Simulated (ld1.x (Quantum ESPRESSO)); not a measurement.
uranium (U) PAW: all-electron and pseudo phase curves

uranium (U), PAW, made with ld1.x (Quantum ESPRESSO) 7.5 (PBEsol, scalar-relativistic). Core [Xe] 4f14, reference 5d10 5f3 6s2 6p6 6d1 7s2 7p0. Waves: 6s (bound): rcut 1.85, rcutus 2.05 bohr; 7s (bound): rcut 1.85, rcutus 2.05 bohr; 6p (bound): rcut 2.70, rcutus 3.25 bohr; 7p (bound, empty): rcut 2.70, rcutus 3.25 bohr; 5d (bound): rcut 1.20, rcutus 1.35 bohr; 6d (bound): rcut 1.20, rcutus 1.35 bohr; 5f (bound): rcut 1.25, rcutus 1.40 bohr; 5f channel at 4 Ry: rcut 1.25, rcutus 1.40 bohr. Local part: all-electron potential smoothed inside 3.00 bohr (lloc = -2). Core correction: Bessel-smoothed model core, default radius (core density twice the valence density). Augmentation charge: PSQ, inside the norm-conserving radii.

The phase is arctan(r·u′/u) with u = r·R(r), unwrapped; energies in Ry, scanned from -9 to 5 Ry. A pole is an energy at which the radial function vanishes at the test radius. The pseudo phase is shifted by a multiple of π to meet the all-electron one at the reference energy, and phase errors are pseudo minus all-electron; the curves can meet again beyond the range given. Levels narrower than the energy grid can be missing from the lists of poles.

```csv
channel,radius (bohr),reference energy (Ry),"poles, all-electron","poles, pseudo",unbroken range about the reference energy with phases within 0.05 rad,phase error 1 Ry above the reference energy (rad)
s,3.57,-0.31,"-3.50, 1.09","-3.50, 1.09",below 2.9,-0.001
p,3.57,-0.08,"-1.64, 2.36","-1.64, 2.22",below 3.2,-0.012
d,3.57,-0.17,"0.35, 4.36","0.36, 4.81",below 1.6,+0.006
f,3.57,-0.25,"-0.20, 2.68","-0.20, 2.70",below 1.0,+0.014
```

Phases in the d channel:

| E (Ry) | all-electron | pseudo |
| --- | --- | --- |
| -9.00 | 1.476 | 1.476 |
| -8.52 | 1.474 | 1.474 |
| -8.04 | 1.471 | 1.471 |
| -7.56 | 1.468 | 1.468 |
| -7.08 | 1.464 | 1.464 |
| -6.60 | 1.460 | 1.460 |
| -6.12 | 1.456 | 1.456 |
| -5.64 | 1.451 | 1.451 |
| -5.16 | 1.445 | 1.445 |
| -4.68 | 1.438 | 1.438 |
| -4.20 | 1.431 | 1.431 |
| -3.72 | 1.421 | 1.421 |
| -3.24 | 1.409 | 1.409 |
| -2.76 | 1.394 | 1.394 |
| -2.28 | 1.374 | 1.374 |
| -1.80 | 1.344 | 1.344 |
| -1.32 | 1.292 | 1.292 |
| -0.84 | 1.172 | 1.173 |
| -0.36 | 0.423 | 0.424 |
| 0.12 | -1.426 | -1.425 |
| 0.60 | -1.658 | -1.654 |
| 1.08 | -1.794 | -1.782 |
| 1.56 | -2.026 | -1.978 |
| 2.04 | -3.046 | -2.682 |
| 2.52 | -4.272 | -4.110 |
| 3.00 | -4.525 | -4.464 |
| 3.48 | -4.622 | -4.583 |
| 3.96 | -4.678 | -4.646 |
| 4.44 | -4.718 | -4.687 |
| 4.92 | -4.755 | -4.719 |

Time and hardware: the calculation behind this took 1.4 s of wall time on one thread (processor not recorded).
